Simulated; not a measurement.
A nudged elastic band was laid between two geometries of BClH2 + BrH (6 atoms, charge 0, multiplicity 1).

Method: RKS BHLYP-D4/def2-TZVP.

| Quantity | Value |
| --- | --- |
| movable images | 7 |
| climbing image | yes |
| spring | 5.0 eV/Å² |
| optimiser | quadratic models (default) |
| start path | through a guess of the saddle point |
| force threshold | 0.05 eV/Å |
| iteration limit | 60 |
| end points | relaxed |

Initial state:

```xyz
6
Properties=species:S:1:pos:R:3
B -0.550 -0.475 -0.827
Cl 0.981 -0.144 -1.593
H -0.694 -1.522 -0.309
H -1.396 0.340 -0.906
H 1.452 1.042 1.513
Br 0.207 0.759 2.122
```

Final state:

```xyz
6
Properties=species:S:1:pos:R:3
B -0.975 -0.363 0.021
Cl 1.852 0.371 -1.024
H -0.713 -1.490 -0.180
H -1.419 0.375 -0.778
H 2.015 0.817 0.158
Br -0.760 0.290 1.804
```

Problem. Which bonds break or form, and what moves?

Solution. Bonds broken: B1–Cl2, H5–Br6. Bonds formed: B1–Br6, Cl2–H5. BClH2 + BrH becomes BBrH2 + ClH.

Problem. Give the energies along the band, and the barrier.

Solution. The forces met the threshold. The highest image is number 4 of 0 to 8, 20.5 kcal/mol above the first end and 18.0 kcal/mol above the last; the last end lies 2.5 kcal/mol above the first. A vibrational analysis at the climbing image gives one clearly imaginary mode, 997i cm⁻¹: a first-order saddle point. The orbitals stay closed-shell, which can raise the energy where a bond breaks towards radicals; this wasn't checked here.

| image | path coordinate (Å) | energy (kcal/mol) | B1–Cl2 (Å) | H5–Br6 (Å) | B1–Br6 (Å) |
| --- | --- | --- | --- | --- | --- |
| 0 | 0.00 | 0.0 | 1.74 | 1.41 | 3.29 |
| 1 | 0.43 | 0.4 | 1.75 | 1.41 | 3.17 |
| 2 | 0.85 | 2.5 | 1.77 | 1.42 | 2.89 |
| 3 | 1.28 | 10.4 | 1.83 | 1.46 | 2.49 |
| 4 | 1.71 | 20.5 | 1.98 | 1.69 | 2.19 |
| 5 | 2.10 | 12.5 | 2.22 | 2.09 | 2.03 |
| 6 | 2.49 | 5.6 | 2.59 | 2.46 | 1.95 |
| 7 | 2.87 | 3.0 | 2.92 | 2.83 | 1.92 |
| 8 | 3.26 | 2.5 | 3.10 | 3.27 | 1.91 |

Problem. What is the geometry of the highest image?

Solution. 
```xyz
6
Properties=species:S:1:pos:R:3
B -0.501 -0.281 -0.284
Cl 1.292 0.173 -0.982
H -0.597 -1.445 -0.176
H -1.301 0.426 -0.771
H 1.150 0.600 0.511
Br -0.044 0.526 1.702
```

Problem. What are the harmonic wavenumbers there?

Solution. 997i, 261, 437, 519, 550, 751, 832, 1081, 1147, 1225, 2711, 2843 cm⁻¹.

Time of the run: 3.2 min on 4 threads of Arm Neoverse N1 (shared host), peak memory 0.33 GiB.
